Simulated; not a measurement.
Results of a calculation; reference values are marked as such.
All-electron atom: Pa LXII in [Ar] 3d10 4s2 (the NIST ground configuration).

Level of theory: non-relativistic Kohn-Sham, PBE, spin-polarised, spherical densities, point nucleus; relativity is left out, which matters for an element this heavy (a radial shooting solver on a logarithmic mesh with Libxc functionals).

Energy parts (hartree):
| part | energy |
|---|---|
| total | -21888.5063 |
| kinetic | 21886.8165 |
| electron-nucleus | -47012.1688 |
| Hartree | 3520.5036 |
| exchange-correlation | -283.6577 |

Orbitals (lengths in bohr, moments of r in powers of bohr; <r^-3> diverges for s and p1/2; r(max) is where P^2 peaks):
orbital  occ.  eigenvalue (hartree)      <r>  <r^-3>   r(max)       <r^4>
1s          2             -3743.798  0.01662       -  0.01103   3.424e-07
2s          2             -756.7172  0.06941       -  0.05964  0.00005303
2p          6             -736.8305  0.05853   27320  0.04616  0.00003284
3s          2             -281.1262   0.1692       -   0.1594    0.001542
3p          6             -271.8642   0.1601    6500   0.1492    0.001323
3d         10             -255.0333   0.1384    1181   0.1160   0.0008233
4s          2             -144.4830   0.3219       -   0.3225     0.01851
4p          0             -140.3161   0.3161    2335   0.3162     0.01772
5s          0             -88.13853   0.5231       -   0.5485      0.1243

The highest occupied level is 4s at -3931.6 eV. Summed over all electrons, <r^2> = 0.7334 bohr^2, which gives a Langevin (diamagnetic) susceptibility term of -0.581 x 10^-6 cm^3/mol. For comparison, the ionisation energy in NIST's Atomic Spectra Database is 4370 eV (theoretical). In exact Kohn-Sham theory the highest level is minus the ionisation energy, but local and semilocal functionals leave it too shallow, through self-interaction and a potential that decays too fast; potentials with the right tail come closer. The density falls to 0.001 e/bohr^3 at r = 0.76 bohr. Virial ratio -V/T = 2.00008.

The run behind this needed 0.13 s (wall time) on one thread (processor not recorded).
